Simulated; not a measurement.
A set of 12 reactions (atomization), with CCSD(T)/CBS values in kJ/mol:

```csv
reaction,ΔE
`CC(C)(C)[O][Ge][Cl]` → 4 C• + Cl• + Ge• + 9 H• + O•,6224.0
`S=BCl` → B• + Cl• + S•,1076.3
`O=COCO` → 2 C• + 4 H• + 3 O•,3731.2
`FC[CH](F)[SnH3]` → 2 C• + 2 F• + 6 H• + Sn•,3632.9
`S[SiH2][SiH2]CCl` → C• + Cl• + 7 H• + S• + 2 Si•,3754.6
`[PH3+][GaH3-]` → Ga• + 6 H• + P•,1910.8
`BrC1=N[SiH2]1` → Br• + C• + 2 H• + N• + Si•,1978.6
`C#CCS` → 3 C• + 4 H• + S•,3166.4
`O=CCO` → 2 C• + 4 H• + 2 O•,3243.4
`[NH2][Al]([Cl])[Cl]` → Al• + 2 Cl• + 2 H• + N•,2043.6
`N=C(N)[SiH2]N` → C• + 7 H• + 3 N• + Si•,4293.8
`O=NO` → H• + N• + 2 O•,1299.6
```

Gas-phase electronic energies from the program, PBE0-D4/def2-TZVP geometries. CCSD(T)/CBS is the MP2 limit (def2-TZVPP, def2-QZVPP) plus CCSD(T) − MP2 in def2-TZVPP, frozen cores. Small cases extrapolate CCSD(T) itself. Functionals use def2-TZVPP. B3LYP here is the variant with VWN-RPA as its local correlation; programs differ in this. No spin–orbit coupling; open shells (•) take unrestricted orbitals. Spin–orbit coupling would lower the free atoms: a little for Al, B, C, Cl, F, O, S, Si; clearly for Br, Ga, Ge; strongly for Sn. def2 core potentials past Kr. For Br, Ga, Ge, Sn outer-core shells are correlated without core-valence functions, so the limit isn't a true one: a few kJ/mol of doubt a bond, and 10 to 20 or more in all where bonds break to atoms. Scalar relativity is left out up to krypton. Each species was taken in one conformer, which may not be the lowest.

(1) Give the mean, mean absolute and largest difference (level minus CCSD(T)/CBS, kJ/mol) for: PBE0-D4, B3LYP-D4, ωB97X-V, ωB97M-V, B2PLYP, r2SCAN, PBE0, B3LYP, HF/def2-TZVPP, MP2/def2-TZVPP, HF/def2-QZVPP, SCS-MP2/def2-QZVPP, MP2/CBS(def2), CCSD/CBS(def2). (Best estimate.)

The largest T1 diagnostic in the set is 0.020, for `O=NO` (customary mark 0.02).

CCSD(T)/CBS is a level of theory with its own doubt, and the functionals carry their triple-zeta basis error, so these figures describe this set and don't rank the functionals.

Results:

(1) Computed: 
```
             level    mean  mean absolute  largest
           PBE0-D4     3.1           19.1    -41.5
          B3LYP-D4    -3.5           13.4     38.4
           ωB97X-V    12.9           12.9     35.2
           ωB97M-V    11.2           12.6     32.0
            B2PLYP   -37.0           37.1    -78.2
            r2SCAN     4.7           12.7     40.2
              PBE0   -12.0           21.2    -53.4
             B3LYP   -32.1           33.6    -82.3
     HF/def2-TZVPP  -929.1          929.1  -1659.6
    MP2/def2-TZVPP   -31.0           40.5    -95.2
     HF/def2-QZVPP  -924.7          924.7  -1655.1
SCS-MP2/def2-QZVPP    11.1           20.4     32.5
     MP2/CBS(def2)    57.9           67.3    121.4
    CCSD/CBS(def2)   -57.9           57.9    -96.6
```

Wall times of runs on species here (3 to 16 atoms): PBE0-D4/def2-TZVPP single point (12 runs), 0.5 to 6.5 s each on 2 to 4 threads, plus one NVIDIA H100 GPU for one of the runs; B97M-V/def2-TZVPP single point (9 runs), 1.4 to 15 s each on 2 to 4 threads, plus one NVIDIA H100 GPU for one of the runs; MP2/def2-QZVPP single point (10 runs), 11 to 44 s each on 2 to 4 threads, plus one NVIDIA H100 GPU for one of the runs; PBE0-D4/def2-TZVP vibrational analysis (9 runs), 9 s to 4.2 min each on 2 to 4 threads, plus one NVIDIA H100 GPU for one of the runs. They ran on various AMD EPYC, Arm Neoverse and Intel Xeon processors (where recorded). Some hosts and some GPUs were shared, so the times are rough. The program was a development build.
